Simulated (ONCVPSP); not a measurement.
## astatine (At): ONCV pseudisation with PW91, fully relativistic reference atom.

The input file (ONCVPSP 4.0.1):

```
# ATOM AND REFERENCE CONFIGURATION
# atsym  z   nc   nv     iexc    psfile
  At 85.00   13    2  -109134      upf
#
#   n    l    f
    1    0    2.00
    2    0    2.00
    2    1    6.00
    3    0    2.00
    3    1    6.00
    3    2   10.00
    4    0    2.00
    4    1    6.00
    4    2   10.00
    4    3   14.00
    5    0    2.00
    5    1    6.00
    5    2   10.00
    6    0    2.00
    6    1    5.00
#
# PSEUDOPOTENTIAL AND OPTIMIZATION
# lmax
    2
#
#   l,   rc,      ep,       ncon, nbas, qcut
    0    1.85    0.00    4    7    4.20
    1    2.30    0.00    3    7    3.40
    2    2.00    0.18    4    7    4.90
#
# LOCAL POTENTIAL
# lloc, lpopt,  rc(5),   dvloc0
    4    5    1.60   -1.00
#
# VANDERBILT-KLEINMAN-BYLANDER PROJECTORs
# l, nproj, debl
    0    2    2.50
    1    1    3.80
    2    2    3.30
#
# MODEL CORE CHARGE
# icmod, fcfact, rcfact
    2    0.35    1.15
#
# LOG DERIVATIVE ANALYSIS
# epsh1, epsh2, depsh
   -2.00    5.00    0.02
#
# OUTPUT GRID
# rlmax, drl
    6.00    0.01
#
# TEST CONFIGURATIONS
# ncnf
    4
# nvcnf
#   n    l    f
    2
    6    0    2.00
    6    1    4.00
#
    2
    6    0    2.00
    6    1    3.00
#
    2
    6    0    2.00
    6    1    2.00
#
    2
    6    0    2.00
    6    1    1.00
#
```

Command:

```bash
oncvpspr.x < At.dat > At.out
```

Output (shortened: citation, most of the input echo, consistency checks and plot data are left out):

```
ONCVPSP  (Optimized Norm-Conservinng Vanderbilt PSeudopotential)
relativistic version 4.0.1

#   n    l    f        energy (Ha)
    1    0    2.00    -3.5193157D+03
    2    0    2.00    -6.3738747D+02
    2    1    6.00    -5.1725407D+02    -6.1285408D+02
    3    0    2.00    -1.5548080D+02
    3    1    6.00    -1.2284160D+02    -1.4439329D+02
    3    2   10.00    -1.0030784D+02    -1.0483788D+02
    4    0    2.00    -3.6609245D+01
    4    1    6.00    -2.6365805D+01    -3.1748717D+01
    4    2   10.00    -1.7498692D+01    -1.8501972D+01
    4    3   14.00    -7.0127216D+00    -7.2514113D+00
    5    0    2.00    -6.8282088D+00
    5    1    6.00    -3.9957003D+00    -5.0929311D+00
    5    2   10.00    -1.3900472D+00    -1.5339382D+00
    6    0    2.00    -7.0965629D-01
    6    1    5.00    -2.1826179D-01    -3.2759955D-01

Reference configufation results
  iterations    25
  all-electron total energy (Ha)   -2.29296642D+04

Begin loop to  construct optimized pseudo wave functions
and semi-local pseudopoentials for all angular momenta

   Wellstate for l =  0  n =  8 kap= -1
     eigenvalue =   1.7903
     asymptotic potential =   2.2903
     half-point radius =  4.0563

Calculating optimized projector #   1

 for l=   0

    Fraction of norm inside rc  0.479062
    Optimizing pswf for qcut=   4.19 a_B^-1,  ecut=   8.77 Ha
    Residual kinetic energy error=  9.87D-04 Ha
 ERROR pspot:  first pseudo wave function has node,          program will stop
 ERROR pspot: try changing psp parameters for this l
```

The run stopped because the optimised pseudo-wave of the first projector has a node, so the radial equation cannot be inverted for a potential.

The run took about 0.27 s on one core of a shared server CPU.
